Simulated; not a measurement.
Two isomers of C7H9N: A = `Cc1ccnc(C)c1`, B = `Cc1cccc(C)n1`.

Program: an electronic-structure code. Geometries: PBE0-D4/def2-TZVP. ΔE: electronic, gas phase. CCSD(T)/CBS adds triple-zeta CCSD(T) − MP2 to the extrapolated MP2 energy (def2 sets, frozen cores). Functionals use def2-TZVPP. B3LYP here is the variant with VWN-RPA as its local correlation; programs differ in this.

(1) Which is lower in electronic energy at CCSD(T)/CBS, and by how much? (Estimate.)

(2) Give E(B) − E(A) in kcal/mol with BLYP-D4, B3LYP-D4, MP2/def2-TZVPP, HF/def2-TZVPP, ωB97M-V, PBE0-D4, CCSD(T)/def2-TZVPP. (Best estimate.)

Largest T1 diagnostic: 0.012.

Answers

(1) The calculation gave: B, by 0.5 kcal/mol.

(2) Computed: BLYP-D4 -0.5, B3LYP-D4 -0.5, MP2/def2-TZVPP -0.5, HF/def2-TZVPP -0.4, ωB97M-V -0.6, PBE0-D4 -0.5, CCSD(T)/def2-TZVPP -0.4. None reverses the order clearly.

Leaving LDA and LC-ωPBE aside and taking each functional with its dispersion term where it has one, the values, not all of them listed here, spread over 0.1 kcal/mol, from CAM-B3LYP-D4 to BHLYP-D4.

Wall times of runs on species here (17 atoms): BHLYP-D4/def2-TZVPP single point (2 runs), 4.3 to 8.5 s each; PBE0-D4/def2-TZVP relaxation (2 runs), 19 s to 2 min each. They ran on one NVIDIA H100 GPU, with 2 threads of AMD EPYC 7R13. The hosts and some GPUs were shared, and the program was a development build.
